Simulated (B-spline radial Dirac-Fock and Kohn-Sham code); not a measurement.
## Electron momentum distribution of Lr⁴⁺: Compton profiles

System: Lr⁴⁺ in the configuration [Rn] 5f13.

The run's input, task.json:

```json
{"items": [{
  "Z": 103,
  "q": 4,
  "cfg": [[1, 0, 2], [2, 0, 2], [2, 1, 6], [3, 0, 2], [3, 1, 6], [3, 2, 10], [4, 0, 2], [4, 1, 6], [4, 2, 10], [4, 3, 14], [5, 0, 2], [5, 1, 6], [5, 2, 10], [5, 3, 13], [6, 0, 2], [6, 1, 6]],
  "A": 266,
  "rrms": 5.9465,
  "do": ["scatter"],
  "s": [0.0, 0.1, 0.11, 0.14, 0.16, 0.19, 0.23, 0.28, 0.33, 0.4, 0.47, 0.57, 0.68, 0.81, 0.96, 1.15, 1.37, 1.64, 1.96, 2.34, 2.8, 3.34, 3.99],
  "pz": [0, 0.1, 0.13, 0.18, 0.25, 0.33, 0.45, 0.6, 0.82, 1.1, 1.5, 2.0, 2.7, 3.7, 4.9, 6.7, 9.0, 12.0, 16.0, 22.0, 30.0],
  "hv_scatter": [1000, 5000, 20000, 30000, 50000, 100000, 200000, 1000000]
}]}
```

Run with: `python xray_run.py task.json out`

Model: the impulse approximation on Dirac-Fock densities. Program: a B-spline atomic structure program. pz is in atomic units of momentum; subshell profiles are per electron, for a selection of subshells; open shells are spread over both j values by their weights.

| pz | J total | J 5p1/2 | J 5f7/2 | J 6p3/2 |
| --- | --- | --- | --- | --- |
| 0.82 | 8.278 | 0.121 | 0.127 | 0.286 |
| 1.1 | 7.661 | 0.120 | 0.126 | 0.212 |
| 1.5 | 6.790 | 0.116 | 0.124 | 0.108 |
| 2 | 5.974 | 0.107 | 0.115 | 0.0363 |
| 2.7 | 5.114 | 0.0855 | 0.0937 | 0.0176 |
| 3.7 | 3.908 | 0.0503 | 0.0581 | 0.0148 |
| 4.9 | 2.776 | 0.0211 | 0.0268 | 0.00567 |
| 6.7 | 1.953 | 0.0102 | 0.00667 | 0.00186 |
| 9 | 1.432 | 0.00899 | 0.00202 | 0.00148 |
| 12 | 0.9479 | 0.00351 | 0.00182 | 0.000407 |
| 16 | 0.5741 | 0.00110 | 0.00115 | 0.000207 |
| 22 | 0.3077 | 0.000888 | 0.000345 | 0.000114 |
| 30 | 0.1545 | 0.000241 | 5.97e-05 | 2.11e-05 |

Q: What is the peak value J(0), and which subshell contributes most to it?

A: J(0) = 9.073. The 6p3/2 subshell gives the largest part, 15 %.

Mean momentum ⟨p⟩ by subshell (a.u.): 1s1/2 142, 2s1/2 50.0, 2p1/2 64.2, 2p3/2 47.3, 3s1/2 24.1, 3p1/2 28.6, 3p3/2 23.6, 3d3/2 28.3, 3d5/2 27.0, 4s1/2 13.0, 4p1/2 14.7, 4p3/2 12.6, 4d3/2 14.3, 4d5/2 13.7, 4f5/2 15.2, 4f7/2 15.0, 5s1/2 6.79, 5p1/2 7.34, 5p3/2 6.35, 5d3/2 6.57, 5d5/2 6.29, 5f5/2 5.50, 5f7/2 5.34, 6s1/2 2.92, 6p1/2 3.01, 6p3/2 2.45.

Values without a named source are computed, but for edge energies of neutral atoms, which are taken from tables.
